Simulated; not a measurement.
Results of a calculation; reference values are marked as such.
Br0.75+, 34.25 electrons, occupied as [Ar] 3d10 4s2 4p(up 2.25, down 2) (fractional occupations, a model configuration). Code: a radial shooting solver on a logarithmic mesh with Libxc functionals. Model: non-relativistic Kohn-Sham, PBE, spin-polarised, spherical densities, point nucleus.

Unscreened Slater integrals over Kohn-Sham orbitals (hartree). They are taken over the spin-up orbitals.

\begin{tabular}{lr}
integral & value \\ \hline
F0(4p,4p) & 0.45257 \\
F2(4p,4p) & 0.23549 \\
F0(4p,4s) & 0.48973 \\
G1(4p,4s) & 0.32465 \\
F0(4p,3d) & 0.59327 \\
F2(4p,3d) & 0.11722 \\
G1(4p,3d) & 0.038571 \\
G3(4p,3d) & 0.035407 \\
F0(4s,4s) & 0.53860 \\
F0(4s,3d) & 0.69017 \\
G2(4s,3d) & 0.055910 \\
F0(3d,3d) & 1.5618 \\
F2(3d,3d) & 0.74730 \\
F4(3d,3d) & 0.47003 \\
\end{tabular}

Derived for the open shells (J is the average intra-shell exchange parameter used in DFT+U). 4p: J = F2/5 = 0.04710 hartree.

Cost: the calculation behind this took 0.12 s on one thread (processor not recorded).
